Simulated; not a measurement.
Program: an electronic-structure code. Geometries: PBE0-D4/def2-TZVP. ΔE: electronic, gas phase. CBS: MP2 limit from def2 TZ/QZ plus the TZ coupled-cluster correction, frozen cores. This one scheme is used for every species. Functionals use def2-TZVPP. B3LYP here is the variant with VWN-RPA as its local correlation; programs differ in this. One conformer a species, not always the lowest.

`CC1C=N1` + `OBO` → `COBO` + `C1=NC1`  (substitution at a C–C bond)

Task: Is it downhill or uphill in electronic energy at CCSD(T)/CBS, and by how much? (An estimate is asked.)

Result: Computed: Uphill: ΔE = +67.7 kJ/mol.

Task: What do these levels give: PBE-D4, r2SCAN-D4, PBE0-D4, B3LYP-D4, ωB97X-V, B2PLYP, PBE, HF/def2-TZVPP, MP2/def2-QZVPP, HF/CBS(def2), MP2/CBS(def2), CCSD/CBS(def2)? (An estimate is asked.)

Result: The calculation gave: PBE-D4 65.0, r2SCAN-D4 65.8, PBE0-D4 66.8, B3LYP-D4 60.5, ωB97X-V 62.2, B2PLYP 62.8, PBE 63.9, HF/def2-TZVPP 55.9, MP2/def2-QZVPP 73.4, HF/CBS(def2) 55.6, MP2/CBS(def2) 74.5, CCSD/CBS(def2) 66.9 kJ/mol.

Largest T1 diagnostic among the species: 0.013.

In def2-TZVPP, CCSD(T) changes the Hartree–Fock value by +9.3 kJ/mol (the triples alone add +0.8 kJ/mol) and MP2 changes it by +16.1 kJ/mol.

Wall-clock times of runs on species here (6 to 9 atoms): PBE-D4/def2-TZVPP single point (4 runs), 1.1 to 3 s each; PBE0-D4/def2-TZVP vibrational analysis (3 runs), 30 to 97 s each. They ran on 2 threads of AMD EPYC 7R13 or Arm Neoverse V1 (where recorded). Some hosts were shared, and the program was a development build.
